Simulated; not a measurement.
Results of a calculation; reference values are marked as such.
Li III, 1 electrons, occupied as 2p1 (not the ground configuration). Level of theory: non-relativistic Kohn-Sham, revPBE, spin-polarised, spherical densities, point nucleus; open shells are filled with parallel spins first (a radial shooting solver on a logarithmic mesh with Libxc functionals).

Normalised radial functions P(r) = r R(r), r in bohr:

| r | 1s up |
|---|---|
| 0.02221 | 0.2090 |
| 0.02426 | 0.2269 |
| 0.0267 | 0.2479 |
| 0.02939 | 0.2707 |
| 0.03209 | 0.2932 |
| 0.03533 | 0.3196 |
| 0.03889 | 0.3481 |
| 0.04246 | 0.3761 |
| 0.04674 | 0.4087 |
| 0.05104 | 0.4406 |
| 0.05618 | 0.4776 |
| 0.06185 | 0.5168 |
| 0.06753 | 0.5548 |
| 0.07434 | 0.5984 |
| 0.08183 | 0.6441 |
| 0.08936 | 0.6876 |
| 0.09836 | 0.7367 |
| 0.1074 | 0.7830 |
| 0.1182 | 0.8343 |
| 0.1301 | 0.8861 |
| 0.1421 | 0.9335 |
| 0.1564 | 0.9844 |
| 0.1708 | 1.0296 |
| 0.188 | 1.0766 |
| 0.207 | 1.1202 |
| 0.226 | 1.1562 |
| 0.2488 | 1.1902 |
| 0.2739 | 1.2176 |
| 0.2991 | 1.2359 |
| 0.3292 | 1.2472 |
| 0.3595 | 1.2485 |
| 0.3957 | 1.2387 |
| 0.4356 | 1.2161 |
| 0.4756 | 1.1833 |
| 0.5236 | 1.1341 |
| 0.5763 | 1.0715 |
| 0.6293 | 1.0033 |
| 0.6927 | 0.9188 |
| 0.7564 | 0.8340 |
| 0.8327 | 0.7361 |
| 0.9166 | 0.6353 |
| 1.001 | 0.5433 |
| 1.102 | 0.4463 |
| 1.203 | 0.3630 |
| 1.324 | 0.2809 |
| 1.458 | 0.2096 |
| 1.592 | 0.1547 |
| 1.752 | 0.1065 |
| 1.929 | 0.0699 |
| 2.106 | 0.0453 |
| 2.318 | 0.0268 |
| 2.532 | 0.0156 |
| 2.787 | 0.0081 |
| 3.068 | 0.0039 |
| 3.35 | 0.0019 |
| 3.687 | 0.0008 |
| 4.059 | 0.0003 |
| 4.432 | 0.0001 |
| 4.879 | 0.0000 |
| 5.327 | 0.0000 |
| 5.864 | 0.0000 |

1s up (empty): eigenvalue -112.19 eV, 0 radial nodes, <r> = 0.517 bohr, 90 % of the charge inside 0.918 bohr.

The run behind this took 0.03 s on one thread (processor not recorded).
